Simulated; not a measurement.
The rubidium ion Rb12+, 25 electrons, occupied as [Ne] 3s2 3p5 3d8 (not the ground configuration). Method: scalar-relativistic Kohn-Sham, r2SCAN, spin-polarised, spherical densities, finite nucleus; open shells are filled with parallel spins first (spin-orbit coupling, left out, can overturn this in heavy ions); meta-GGA in the generalised Kohn-Sham scheme; Fermi nuclear charge, rms radius 4.2036 fm; computed with a radial shooting solver on a logarithmic mesh with Libxc functionals.

X-ray form factor f0, the Fourier transform of the density (f0(0) = 25):

sin(theta)/lambda (1/angstrom)  f0 (electrons)
0.05                                    24.920
0.1                                     24.683
0.15                                    24.295
0.2                                     23.767
0.25                                    23.114
0.3                                     22.354
0.4                                     20.589
0.5                                     18.633
0.6                                     16.640
0.8                                     12.996
1                                       10.199
1.25                                     7.932
1.5                                      6.622
2                                        5.189

The run behind this took 0.13 s (wall time) on one thread (processor not recorded).
